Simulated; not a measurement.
Calculated with an electronic-structure code (gas phase, PBE0-D4/def2-TZVP geometries, no zero-point term in ΔE). CCSD(T)/CBS is the MP2 limit (def2-TZVPP, def2-QZVPP) plus CCSD(T) − MP2 in def2-TZVPP, frozen cores. This one scheme is used for every species. DFT in def2-TZVPP. Elements past krypton have def2 core potentials. For Sn outer-core shells are correlated without core-valence functions, which leaves a few kJ/mol of doubt a bond. Each species was taken in one conformer, which may not be the lowest.

`N[CH]([SiH3])[SnH3]` → `N[CH2][SnH3]` + `[SiH2]`  (silylene formation by 1,1-elimination)

Question: Is it downhill or uphill in electronic energy at CCSD(T)/CBS, and by how much? (An estimate is asked.)

Answer: Computed: Uphill: ΔE = +2.40 eV.

Question: What do these levels give: revPBE, r2SCANh, CAM-B3LYP, HF/def2-TZVPP, SCS-MP2/def2-TZVPP, CCSD/CBS(def2)? (Best estimate.)

Answer: The calculation gave: revPBE 2.15, r2SCANh 2.56, CAM-B3LYP 2.28, HF/def2-TZVPP 2.07, SCS-MP2/def2-TZVPP 2.39, CCSD/CBS(def2) 2.33 eV.

Question: What do rigid-rotor, harmonic-oscillator terms from PBE0-D4/def2-TZVP frequencies (298.15 K, 1 bar) make of the CCSD(T)/CBS value? (Estimate.)

Answer: Computed: ΔZPE = -0.08 eV, ΔH = +2.36 eV, ΔS = 153 J/(mol·K), ΔG = +1.88 eV.

Largest T1 diagnostic among the species: 0.014.

Leaving LDA and LC-ωPBE aside and taking each functional with its dispersion term where it has one, the values, not all of them listed here, spread over 0.34 eV, from BLYP-D4 to r2SCAN-D4. LDA lies +0.39 eV from PBE without D4. From PBE to PBE0 (25 % exact exchange), in def2-TZVPP and without D4, ΔE moves by +0.07 eV.

Wall times of runs on species here (3 to 13 atoms): BLYP-D4/def2-TZVPP single point (3 runs), 0.25 to 2.4 s each; LC-wPBE/def2-TZVPP single point (2 runs), 2.5 to 3.6 s each; PBE0-D4/def2-TZVP relaxation (3 runs), 1.3 to 43 s each; PBE0-D4/def2-TZVP vibrational analysis (3 runs), 0.9 s to 3.7 min each. They ran on 2 to 4 threads of Arm Neoverse V2 (where recorded). Some hosts were shared with other jobs. The program was a development build.
